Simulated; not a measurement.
Ideal-gas functions of `N=C(Cl)[SiH2]O` at 800 K and 1 bar, from a frequency run at PBE0-D4/def2-TZVP.

Molar mass 109.59 g/mol, point group Cs (symmetry number 1), electronic degeneracy 1, moments of inertia 75.766, 280.602, 350.433 u Å². Harmonic wavenumbers (cm⁻¹, unscaled): 68, 129, 246, 278, 355, 397, 518, 669, 719, 799, 815, 909, 925, 962, 980, 1192, 1724, 2247, 2248, 3480, 3842.

Use S(trans) = R[1.5 ln M + 2.5 ln T − 1.1517]; rotational temperatures θ = 24.2544 K / I; S(rot) = R[ln(√π/σ · √(T³/θAθBθC)) + 1.5]; for each mode x = 1.438777 ν̃/T, S = R[x/(eˣ − 1) − ln(1 − e⁻ˣ)] and H = RT x/(eˣ − 1); 1 cm⁻¹ = 0.0119627 kJ/mol; R = 8.31446 J/(mol·K).

**Question.** By hand: the entropy, in J/(mol·K).

**Answer.** Translation 187.9. Rotation: θ = 0.3201, 0.0864, 0.0692 K, giving 126.6. Vibration, mode by mode: 25.79, 20.48, 15.16, 14.16, 12.18, 11.29, 9.20, 7.26, 6.73, 5.98, 5.84, 5.10, 4.98, 4.72, 4.60, 3.40, 1.60, 0.75, 0.75, 0.12, 0.07, in all 160.2. Electronic 0.0. Sum 474.7 J/(mol·K).

**Question.** By hand: H − E and G − E in kJ/mol, counted from the electronic energy.

**Answer.** Zero-point energy ½ × 23502 × 0.0119627 = 140.6; thermal vibration 62.6; translation, rotation and pV give 4 RT = 26.6. H − E = 229.8 kJ/mol, and G − E = 229.8 − 800 × 474.7/1000 = -150.0 kJ/mol.

Vibration gives 34 % of the entropy, 46.3 J/(mol·K) of it from the modes under 150 cm⁻¹: soft modes count most, and the harmonic formula is weakest for them. The sum counts one conformer and one mirror image; others add a mixing term.

Wall times of runs on this molecule (9 atoms): PBE0-D4/def2-TZVP relaxation, 24 s; PBE0-D4/def2-TZVP vibrational analysis, 90 s. They ran on 4 threads of Intel Xeon at 2.8 GHz. The hosts were shared, so the times are rough. The program was a development build.
